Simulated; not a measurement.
All-electron atom: the rhenium ion Re+ in [Xe] 4f14 5d5 6s1 (the NIST ground configuration). All-electron calculation, scalar-relativistic Kohn-Sham, r2SCAN, spin-polarised, spherical densities, finite nucleus; open shells are filled with parallel spins first (spin-orbit coupling, left out, can overturn this in heavy ions); meta-GGA in the generalised Kohn-Sham scheme; Fermi nuclear charge, rms radius 5.3698 fm. Program: a radial shooting solver on a logarithmic mesh with Libxc functionals.

Normalised radial functions P(r) = r R(r), r in bohr:

```
   r/bohr * 4f down, o 6s up, + 5d down (the largest magnitude, 1.33, reaches the edge; | marks zero, & curves that meet)
  0.00315                             &o
 0.004304                             &o
  0.00588                             &o
 0.007968                             &o
  0.01089                             &o
  0.01487                             &o
  0.02032                             &
  0.02776                            o*+
  0.03762                           o *+
  0.05139                           o |*+
  0.07021                            o|*  +
  0.09592                             |o * +
     0.13                             |  o + *
   0.1776                             | &          *
   0.2426                          + o|                   *
   0.3315                      +  o   |                         *
   0.4528                       +   o |                          *
   0.6137                             +   o                  *
   0.8384                             |      o +      *
    1.145                             | o      *     +
    1.565                      o      |   *           +
    2.138               o             |*          +
    2.897                o            *       +
    3.958                     o       *   +
    5.407                          o  *+
    7.387                            o&
    10.09                             &
```

4f down: eigenvalue -49.667 eV, 0 radial nodes, <r> = 0.577 bohr, 90 % of the charge inside 0.947 bohr. 6s up: eigenvalue -13.956 eV, 5 radial nodes at r = 0.0214, 0.0854, 0.221, 0.506, 1.25 bohr, <r> = 2.77 bohr, 90 % of the charge inside 4.01 bohr. 5d down (empty): eigenvalue -9.211 eV, 2 radial nodes at r = 0.207, 0.615 bohr, <r> = 1.84 bohr, 90 % of the charge inside 2.94 bohr.

Time and hardware: the calculation behind this needed 0.3 s of wall time on one thread (processor not recorded).
